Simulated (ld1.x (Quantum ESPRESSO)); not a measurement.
# What the settings do to the PAW potential of lawrencium (Lr)

Base potential:

* Element: lawrencium (Lr)
* Generator: ld1.x (Quantum ESPRESSO) 7.5
* Type: PAW
* Functional: LDA (PZ)
* Relativity: scalar-relativistic
* Frozen core: [Xe] 4f14 5d10 6s2
* Valence charge: 23
* Reference configuration: 5f14 6p6 6d0 7s2 7p0.5 (charge +0.5)
* Partial waves: 7s (bound): rcut 2.30, rcutus 3.15 bohr; 7s channel at 0.5 Ry: rcut 2.30, rcutus 3.15 bohr; 6p (bound): rcut 1.95, rcutus 2.20 bohr; 7p (bound): rcut 1.95, rcutus 2.20 bohr; 6d (bound, empty): rcut 2.20, rcutus 2.60 bohr; 6d channel at 0.55 Ry: rcut 2.20, rcutus 2.60 bohr; 5f (bound): rcut 1.00, rcutus 1.20 bohr; 5f channel at 3.9 Ry: rcut 1.00, rcutus 1.20 bohr
* Local potential: all-electron potential smoothed inside 2.75 bohr (lloc = -1)
* Core correction: a·sin(br)/r model core inside 0.55 bohr
* Augmentation charge: BESSEL, radius 1.10 bohr

Cutoffs, loose and tight: the cutoffs (Ry, on a coarse ladder) from which the occupation-weighted sum of valence levels, in a spherical-Bessel basis at the reference potential, stays within 10 and 1 mRy of its value at 400 Ry. They do not see the model core or the augmentation charge, which bear on the density cutoff. Test errors are all-electron minus pseudo excitation energies from the reference, over the configurations 5f14 6p6 6d0 7s2 7p1; 5f14 6p6 6d0 7s2 7p0; 5f14 6p6 6d0 7s1 7p0; 5f14 6p6 6d0 7s1 7p1; 5f13 6p6 6d0 7s2 7p1; 5f13 6p6 6d1 7s2 7p1; 5f14 6p6 6d0 7s0 7p0 (two spin-polarised tests are not counted in the largest error). A dash means not determined; rows that change the core or the reference have their own tests. The largest error is taken over the tests solved by every variant that gives reliable tests at all: 5f14 6p6 6d0 7s1 7p0; 5f14 6p6 6d0 7s1 7p1; 5f14 6p6 6d0 7s2 7p0; 5f14 6p6 6d0 7s2 7p1.

Cutoffs are not given where the Bessel-basis levels miss the radial ones by over 6 mRy, ghosts where they miss by over 20 mRy; a channel whose overlap is not positive is not tested.

A file whose overlap is not positive is unfit for use, and its test errors describe a broken file.

| change | outcome | cutoff, loose | cutoff, tight | bound ghosts | largest test error (meV) |
| --- | --- | --- | --- | --- | --- |
| base | generated, overlap not positive | – | – | not determined (overlap not positive) | +20 |
| wave 7s channel at 0.5 Ry: rcut 2.30, rcutus 3.15 bohr becomes 7s channel at -0.05 Ry: rcut 2.30, rcutus 3.15 bohr | generated, overlap not positive | – | – | not determined (overlap not positive) | +21 |
| waves 5f (bound): rcut 1.00, rcutus 1.28 bohr; 5f channel at 3.9 Ry: rcut 1.00, rcutus 1.28 bohr | generated, overlap not positive | – | – | not determined (overlap not positive) | +21 |
| core correction a·sin(br)/r model core inside 0.52 bohr | generated, overlap not positive | – | – | not determined (overlap not positive) | +20 |
| waves 7s (bound): rcut 2.30, rcutus 3.10 bohr; 7s channel at 0.5 Ry: rcut 2.30, rcutus 3.10 bohr | generated, overlap not positive | – | – | not determined (overlap not positive) | +20 |
| type ultrasoft; local potential all-electron potential smoothed inside 2.35 bohr (lloc = -2); augmentation built from norm-conserving waves at rcut, not smoothed further | generated, overlap not positive | – | – | not determined (overlap not positive) | -545 |
| functional revPBE | generated, overlap not positive | – | – | not determined (overlap not positive) | +15 |
| augmentation BESSEL, radius 0.95 bohr | generated, overlap not positive | – | – | not determined (overlap not positive) | +32 |
| core [Xe] 4f14 5d10, valence charge 25; reference 5f14 6s2 6p6 6d1 7s1 7p1; waves now 6s (bound): rcut 2.00, rcutus 2.20 bohr; 7s (bound): rcut 2.00, rcutus 2.20 bohr; 6p (bound): rcut 2.35, rcutus 2.80 bohr; 7p (bound): rcut 2.35, rcutus 2.80 bohr; 6d (bound): rcut 3.25, rcutus 3.85 bohr; 6d channel at 0.55 Ry: rcut 3.25, rcutus 3.85 bohr; 5f (bound): rcut 0.90, rcutus 1.20 bohr; 5f channel at 3.9 Ry: rcut 0.90, rcutus 1.20 bohr; local potential all-electron potential smoothed inside 2.55 bohr (lloc = -1); core correction Bessel-smoothed model core inside 0.80 bohr; augmentation BESSEL, radius 0.90 bohr | generated, overlap not positive | – | – | not determined (overlap not positive) | test run stopped at test 1 of 9 (negative rho) |
| local potential all-electron potential smoothed inside 2.30 bohr (lloc = -2) | generated, overlap not positive | – | – | not determined (overlap not positive) | +17 |

What comes out with this change to the base: waves 6d (bound): rcut 2.20, rcutus 2.96 bohr; 6d channel at 0.55 Ry: rcut 2.20, rcutus 2.96 bohr?

outcome: generated; cutoff, loose: 160 Ry; cutoff, tight: 230 Ry; bound ghosts: none; largest test error (meV): +20.

What comes out with this change to the base: local potential all-electron potential smoothed inside 2.80 bohr (lloc = -1)?

outcome: generated; cutoff, loose: 160 Ry; cutoff, tight: 230 Ry; bound ghosts: none; largest test error (meV): +16.

Time and hardware: 12 timed runs behind this needed 2.4 to 4.2 s of wall time each (median 2.8 s), on one thread (processor not recorded).
